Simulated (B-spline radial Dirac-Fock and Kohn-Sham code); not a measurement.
## Photoelectron lines of At⁴⁺ at 1240 eV

System: At⁴⁺, configuration [Xe] 4f14 5d10 6s2 6p1.

Input file task.json (cfg lists n, l and occupation; rrms is the nuclear radius in fm):

```json
{"items": [{
  "Z": 85,
  "q": 4,
  "cfg": [[1, 0, 2], [2, 0, 2], [2, 1, 6], [3, 0, 2], [3, 1, 6], [3, 2, 10], [4, 0, 2], [4, 1, 6], [4, 2, 10], [4, 3, 14], [5, 0, 2], [5, 1, 6], [5, 2, 10], [6, 0, 2], [6, 1, 1]],
  "A": 210,
  "rrms": 5.5391,
  "do": ["binding", "quiet", "photo"],
  "hv": [154.0, 800, 1030.0, 1240.0, 1253.6, 1550.0, 2020.0, 2984.4, 8420.0, 13300.0, 15000, 30000, 40000, 59318.2, 100000, 152000.0]
}]}
```

Run with: `python xray_run.py task.json out`

Method: a relativistic central-field model (Hartree-Slater potential of the initial state, Latter tail, multipole expansion of the photon field, Dirac-Fock thresholds). Computed with a radial B-spline solver. The asymmetry parameter β is from the dipole term alone. Kinetic energies are from the vacuum level. Open shells are spread statistically over j, without multiplet splitting.

```
  subshell  electrons  binding (eV)  kinetic (eV)  σ (kb)     β
   N1 (4s)          2        1098.0         142.0    34.3  1.65
N2 (4p1/2)          2         957.8         282.2    31.7  0.70
N3 (4p3/2)          4         810.6         429.4     121  0.92
N4 (4d3/2)          4         583.6         656.4     171  0.71
N5 (4d5/2)          6         556.2         683.8     259  0.95
N6 (4f5/2)          6         258.1         981.9     290  0.94
N7 (4f7/2)          8         251.8         988.2     371  0.95
   O1 (5s)          2         250.7         989.3    10.9  1.77
O2 (5p1/2)          2         198.6        1041.4    9.91  1.43
O3 (5p3/2)          4         168.9        1071.1    28.9  1.37
O4 (5d3/2)          4         91.81        1148.2    27.3  1.09
O5 (5d5/2)          6         87.86        1152.1    40.0  1.26
   P1 (6s)          2         61.36        1178.6    2.21  1.79
P2 (6p1/2)       0.33         49.82        1190.2   0.300  1.50
P3 (6p3/2)       0.67         45.28        1194.7   0.854  1.42
```

Branching ratios of the spin-orbit partners (statistical value in brackets): 4p 3.82 (2.00), 4d 1.51 (1.50), 4f 1.28 (1.33), 5p 2.92 (2.00), 5d 1.46 (1.50), 6p 2.85 (2.00).
